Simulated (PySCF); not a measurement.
**(Cl2In-mu-NHMe)2: computed shieldings and shifts**

(Cl2In-mu-NHMe)2, C2H8Cl4In2N2.

Geometry:
```
atom   x (Å)   y (Å)   z (Å)
 In1  -1.288   0.387  -0.989
 Cl2  -1.774   2.267  -2.301
 Cl3  -2.597  -1.529  -0.691
  N4   0.788  -0.229  -1.353
  C5   1.041  -1.638  -1.682
 In6   1.465   0.494   0.610
 Cl7   2.766   2.415   0.289
 Cl8   2.009  -1.330   1.977
  N9  -0.616   1.088   0.982
 C10  -1.286   0.534   2.165
 H11   1.187   0.373  -2.076
 H12   0.578  -1.919  -2.641
 H13   2.120  -1.850  -1.743
 H14   0.616  -2.286  -0.903
 H15  -0.673   2.109   0.997
 H16  -1.232  -0.563   2.145
 H17  -0.810   0.877   3.097
 H18  -2.350   0.816   2.195
```

GIAO calculations in PySCF 2.14.0 with density-fitted response routines on the PBE0-D3(BJ)/def2-SVP structure: isolated species, scalar relativity only through the core potential, equivalent atoms averaged; basis pcSseg-1 (def2-TZVP on In).

(1) Give the isotropic shieldings (ppm) with B3LYP, PBE0.

(2) And the chemical shifts, against references computed in the same way?

(3) Which part of the shielding of Cl2/Cl3/Cl7/Cl8 depends on the functional?

Results:

(1) 
```json
{"atoms": "Cl2/Cl3/Cl7/Cl8", "environment": "chlorine bonded to In", "B3LYP": "992", "PBE0": "1013"}
{"atoms": "N4/N9", "environment": "nitrogen bonded to C, 2 In, H", "B3LYP": "191.0", "PBE0": "201.7"}
{"atoms": "C5/C10", "environment": "carbon bonded to N, 3 H", "B3LYP": "144.3", "PBE0": "150.3"}
{"atoms": "H12/H13/H14/H16/H17/H18", "environment": "hydrogen on a carbon bonded to N", "B3LYP": "28.54", "PBE0": "28.45"}
{"atoms": "H11/H15", "environment": "hydrogen on a nitrogen bonded to C, 2 In", "B3LYP": "29.88", "PBE0": "29.81"}
{"atoms": "HOMO–LUMO gap (eV)", "environment": "–", "B3LYP": "5.81", "PBE0": "6.35"}
```

(2) 
```json
{"atoms": "Cl2/Cl3/Cl7/Cl8", "nucleus, reference": "$^{35}$Cl, HCl", "B3LYP": "-61", "PBE0": "-69"}
{"atoms": "N4/N9", "nucleus, reference": "$^{15}$N, NH3", "B3LYP": "72.5", "PBE0": "63.9"}
{"atoms": "C5/C10", "nucleus, reference": "$^{13}$C, TMS", "B3LYP": "35.0", "PBE0": "34.1"}
{"atoms": "H12/H13/H14/H16/H17/H18", "nucleus, reference": "$^{1}$H, TMS", "B3LYP": "2.84", "PBE0": "2.82"}
{"atoms": "H11/H15", "nucleus, reference": "$^{1}$H, TMS", "B3LYP": "1.50", "PBE0": "1.45"}
```

(3) Diamagnetic: B3LYP 1150, PBE0 1150 ppm; paramagnetic: B3LYP -158, PBE0 -137 ppm. The diamagnetic part, set mainly by inner electrons, hardly moves; the paramagnetic part goes with low-lying magnetically allowed excitations and carries the spread.

In is described by an effective core potential, so it has no shielding of its own here; spin–orbit effects on the atoms bonded to it, which can be large, are absent, and the values of these neighbours are rough. The averaged Cl atoms aren't alike in the static structure (σ from 971 to 1013 ppm); the average presumes fast exchange among these sites. Experimental scales use liquid or dissolved standards, which lie at an offset from isolated NH3 (liquid NH3: subtract about 20 ppm).

Wall time of the runs with 18 atoms in the input: B3LYP/pcSseg-1 In:def2-TZVP NMR shielding, 1.8 min; PBE0/pcSseg-1 In:def2-TZVP NMR shielding, 2 min. They ran on one thread of Arm Neoverse V2. This isn't a like-for-like benchmark. The hosts were shared with other jobs.
